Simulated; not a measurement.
Reactions of `CB(C)[SiH3]`.

Calculated with an electronic-structure code (gas phase, PBE0-D4/def2-TZVP geometries, no zero-point term in ΔE). CCSD(T)/CBS is the MP2 limit (def2-TZVPP, def2-QZVPP) plus CCSD(T) − MP2 in def2-TZVPP, frozen cores. This one scheme is used for every species. def2 core potentials past Kr. For Au outer-core shells are correlated without core-valence functions, which leaves a few kJ/mol of doubt a bond. Each species was taken in one conformer, which may not be the lowest.

```csv
reaction,CCSD(T)/CBS(def2) (kcal/mol)
`CB(C)[SiH3]` + H₂ → `CBC` + SiH₄,?
`CB(C)[SiH3]` + `CN[Si](N)(F)F` → `CN[Si](F)(F)NC` + `CB[SiH3]`,21.9
`CB(C)[SiH3]` + `C#C` → `C#CB(C)C` + SiH₄,-18.7
`CB(C)[SiH3]` + `[SH][Au]` → `C[S][Au]` + `CB[SiH3]`,?
`CB(C)[SiH3]` + `CC(N)O` → `CNC(C)O` + `CB[SiH3]`,20.2
`CB(C)[SiH3]` + BH₃ → `BB(C)C` + SiH₄,-2.9
`CB(C)[SiH3]` + `[AlH2][SH]` → `[AlH2][S][SiH3]` + `CBC`,-19.1
```

Question: Fill in the missing values. (Best estimate.)

Answer: The calculation gave: `CB(C)[SiH3]` + H₂ → `CBC` + SiH₄: -9.3 kcal/mol; `CB(C)[SiH3]` + `[SH][Au]` → `C[S][Au]` + `CB[SiH3]`: +15.5 kcal/mol.

Largest T1 diagnostic: 0.025, for `[SH][Au]`, so its coupled-cluster energy is less sure.

Wall times of runs on species here: PBE0-D4/def2-TZVP vibrational analysis (14 runs), 0.15 s to 3.7 min each. They ran on 2 to 4 threads of Arm Neoverse V2 or Intel Xeon at 2.8 GHz (where recorded). Some shared hosts; development build.
